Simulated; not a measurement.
Species: Rb II. Configuration: [Kr]. Calculated with a radial shooting solver on a logarithmic mesh with Libxc functionals: Dirac Kohn-Sham, LDA (Slater exchange, VWN5 correlation), spin-unpolarised, spherical densities, point nucleus.

Spin-orbit splittings of the eigenvalues, e(l+1/2) - e(l-1/2), with zeta = 2 splitting/(2l+1) and mean radii in bohr:

| shell | occ. | splitting (eV) | zeta (eV) | <r> j=l-1/2 | <r> j=l+1/2 |
|---|---|---|---|---|---|
| 2p | 6 | 60.67 | 40.45 | 0.1524 | 0.1565 |
| 3p | 6 | 9.136 | 6.091 | 0.5123 | 0.5229 |
| 3d | 10 | 1.552 | 0.6208 | 0.5235 | 0.5273 |
| 4p | 6 | 0.9078 | 0.6052 | 1.688 | 1.726 |
| 4d | 0 | 0.03303 | 0.01321 | 3.552 | 3.579 |
| 4f | 0 | 1.739e-06 | 4.968e-07 | 17.25 | 17.25 |
| 5p | 0 | 0.08296 | 0.05531 | 5.566 | 5.676 |

Timing: the calculation behind this took 0.17 s of wall time on one thread of Arm Neoverse N1. The host was shared with other jobs.
